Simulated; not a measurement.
Ionisation ladder of protactinium, from Pa LXXXIX to Pa XCI. Each ion is in the ground configuration listed by NIST, and IE = E(next ion) - E(this ion), with E = 0 for the bare nucleus. All-electron calculation, non-relativistic Kohn-Sham, LDA (Slater exchange, Perdew-Wang correlation), spin-unpolarised, spherical densities, point nucleus; relativity is left out, which matters for an element this heavy; without spin polarisation the odd electron is poorly described. Program: a radial shooting solver on a logarithmic mesh with Libxc functionals.

species    configuration  E (hartree)  IE, Delta-SCF (eV)  -e(HOMO) (eV)  HOMO  IE, NIST (eV)    kind  error (eV)
Pa LXXXIX       [He] 2s1   -9214.2628               27150          27001    2s          31972  theory     -4821.5
Pa XC               [He]   -8216.5152              111157         110471    1s         126305  theory    -15148.3
Pa XCI               1s1   -4131.5879              112426         111829    1s         128507  theory    -16080.8

Reference values: NIST Atomic Spectra Database (exp. = measured, semi-emp. = semi-empirical, theory = theoretical value adopted there). Errors are taken from the NIST values before rounding. The ionisation energy per charge of the ion left behind rises most, in proportion, at Pa XC ([He]), from 305.06 to 1235.1 eV. Relativity is left out here, which matters for elements this heavy. Spin polarisation and multiplet splitting are left out, so open shells lie too high by an amount that depends on their filling.

Run times: 3 timed runs behind this needed 0.01 to 0.02 s of wall time each, on one thread (processor not recorded).
